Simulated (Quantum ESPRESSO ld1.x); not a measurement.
Input (ld1.x (Quantum ESPRESSO 7.5)):

```
 &input
    zed=97.0,
    iswitch=1,
    rel=1,
    dft='PZ',
    config='[Rn] 5f9 7s2',
    prefix='ld1',
    max_out_wfc=37,
    file_charge='ld1.rho',
 /
```

Command: `OMP_NUM_THREADS=1 ld1.x < ld1.in > ld1.out`

Standard output:

```
     Program LD1 v.7.5 starts

     --------------------------- All-electron run ----------------------------

     scalar relativistic calculation

     atomic number is 97.00
     dft =PZ   lsd =0 sic =0 latt =0  beta=0.20 tr2=1.0E-14
     Exchange-correlation= PZ
                           (   1   1   0   0   0   0   0)
     mesh =2149 r(mesh) = 100.41273 a.u. xmin = -8.00 dx = 0.00800
     1 Ry =  13.60569312 eV, c = 137.03599908

     n l     nl                  e(Ry)          e(Ha)          e(eV)
     1 0     1S 1( 2.00)     -9722.0563     -4861.0282   -132275.3149
     2 0     2S 1( 2.00)     -1855.5604      -927.7802    -25246.1851
     2 1     2P 1( 6.00)     -1509.2648      -754.6324    -20534.5940
     3 0     3S 1( 2.00)      -476.2863      -238.1432     -6480.2057
     3 1     3P 1( 6.00)      -381.4684      -190.7342     -5190.1421
     4 0     4S 1( 2.00)      -124.9468       -62.4734     -1699.9883
     4 1     4P 1( 6.00)       -94.0739       -47.0370     -1279.9413
     3 2     3D 1(10.00)      -306.3261      -153.1631     -4167.7793
     5 0     5S 1( 2.00)       -28.3646       -14.1823      -385.9196
     5 1     5P 1( 6.00)       -18.5457        -9.2729      -252.3275
     4 2     4D 1(10.00)       -65.5053       -32.7526      -891.2445
     6 0     6S 1( 2.00)        -4.0216        -2.0108       -54.7165
     5 2     5D 1(10.00)        -8.9234        -4.4617      -121.4089
     4 3     4F 1(14.00)       -36.0440       -18.0220      -490.4030
     6 1     6P 1( 6.00)        -1.7585        -0.8792       -23.9254
     5 3     5F 1( 9.00)        -0.2744        -0.1372        -3.7331
     7 0     7S 1( 2.00)        -0.3045        -0.1522        -4.1429

     final scf error:  6.3E-15 reached in  39 iterations

     Etot =  -64123.644950 Ry,  -32061.822475 Ha, -872446.635111 eV

     Ekin =   77429.093875 Ry,   38714.546937 Ha, 1053476.490048 eV
     Encl = -164229.840883 Ry,  -82114.920441 Ha,-2234460.816690 eV
     Eh   =   23686.621014 Ry,   11843.310507 Ha,  322272.896636 eV
     Exc  =   -1009.518955 Ry,    -504.759478 Ha,  -13735.205106 eV

     normalization and overlap integrals

     s(1S/1S) =  1.000000  <r> =   0.0126  <r2> =    0.0002  r(max) =   0.0074
     s(1S/2S) = -0.062066
     s(1S/3S) = -0.027000
     s(1S/4S) = -0.013825
     s(1S/5S) = -0.007133
     s(1S/6S) = -0.003173
     s(1S/7S) = -0.000921
     s(2S/2S) =  1.000000  <r> =   0.0528  <r2> =    0.0033  r(max) =   0.0442
     s(2S/3S) = -0.017989
     s(2S/4S) = -0.008748
     s(2S/5S) = -0.004458
     s(2S/6S) = -0.001976
     s(2S/7S) = -0.000574
     s(2P/2P) =  1.000000  <r> =   0.0500  <r2> =    0.0031  r(max) =   0.0386
     s(2P/3P) = -0.013296
     s(2P/4P) = -0.006179
     s(2P/5P) = -0.003022
     s(2P/6P) = -0.001156
     s(3S/3S) =  1.000000  <r> =   0.1364  <r2> =    0.0213  r(max) =   0.1261
     s(3S/4S) = -0.006540
     s(3S/5S) = -0.003194
     s(3S/6S) = -0.001403
     s(3S/7S) = -0.000407
     s(3P/3P) =  1.000000  <r> =   0.1420  <r2> =    0.0234  r(max) =   0.1302
     s(3P/4P) = -0.005297
     s(3P/5P) = -0.002483
     s(3P/6P) = -0.000942
     s(4S/4S) =  1.000000  <r> =   0.2937  <r2> =    0.0973  r(max) =   0.2806
     s(4S/5S) = -0.002367
     s(4S/6S) = -0.001011
     s(4S/7S) = -0.000292
     s(4P/4P) =  1.000000  <r> =   0.3190  <r2> =    0.1155  r(max) =   0.3016
     s(4P/5P) = -0.001887
     s(4P/6P) = -0.000698
     s(3D/3D) =  1.000000  <r> =   0.1295  <r2> =    0.0196  r(max) =   0.1066
     s(3D/4D) = -0.003893
     s(3D/5D) = -0.001626
     s(5S/5S) =  1.000000  <r> =   0.6002  <r2> =    0.4027  r(max) =   0.5719
     s(5S/6S) = -0.000691
     s(5S/7S) = -0.000197
     s(5P/5P) =  1.000000  <r> =   0.6794  <r2> =    0.5182  r(max) =   0.6397
     s(5P/6P) = -0.000469
     s(4D/4D) =  1.000000  <r> =   0.3300  <r2> =    0.1252  r(max) =   0.3040
     s(4D/5D) = -0.001388
     s(6S/6S) =  1.000000  <r> =   1.3267  <r2> =    1.9692  r(max) =   1.2132
     s(6S/7S) = -0.000109
     s(5D/5D) =  1.000000  <r> =   0.7892  <r2> =    0.7076  r(max) =   0.7155
     s(4F/4F) =  1.000000  <r> =   0.3215  <r2> =    0.1203  r(max) =   0.2611
     s(4F/5F) = -0.000701
     s(6P/6P) =  1.000000  <r> =   1.6878  <r2> =    3.2231  r(max) =   1.4700
     s(5F/5F) =  1.000000  <r> =   1.2515  <r2> =    2.0010  r(max) =   0.8952
     s(7S/7S) =  1.000000  <r> =   3.9298  <r2> =   17.5660  r(max) =   3.2979

     ------------------------ End of All-electron run ------------------------
```

Run on one thread of a shared host, so times are rough (Intel(R) Xeon(R) Processor @ 2.60GHz): 0.79 s of CPU time, 0.84 s wall, 39 iterations on 2149 mesh points.
